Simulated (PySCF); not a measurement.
# Trend along the halogens: MB molecules

PBE0 with triple-zeta basis sets in PySCF, for the lowest determinant that a PBE0 search found; no spin–orbit coupling. De refers to high-spin ground-configuration atoms. A positive dipole means M(−)B(+).

| M | basis | state (unpaired electrons) | Re (Å) | ωe (cm⁻¹) | De (eV) | μ (D) |
| --- | --- | --- | --- | --- | --- | --- |
| F | def2-TZVPP | singlet (closed shell) | 1.263 | 1416 | 7.78 | -1.01 |
| Cl | def2-TZVPP | singlet (closed shell) | 1.718 | 841 | 5.33 | -1.64 |
| I | def2-TZVPP | singlet (closed shell) | 2.131 | 582 | 3.76 | -1.40 |
| At | def2-TZVPP | singlet (closed shell) | 2.227 | 542 | 3.44 | -1.42 |

The row for M = Br is missing. Estimate Re, ωe and De as the mean of the rows for Cl and I, and compare with the calculation.

The means are 1.924 Å, 712 cm⁻¹ and 4.54 eV. PBE0 in def2-TZVPP gives BBr as a singlet (closed shell) with Re = 1.894 Å, ωe = 685 cm⁻¹, De = 4.58 eV, so the estimate is off by +3.0 pm, +4 % and -0.03 eV.

Spin–orbit coupling is left out, which matters for elements this heavy, above all for dissociation energies.
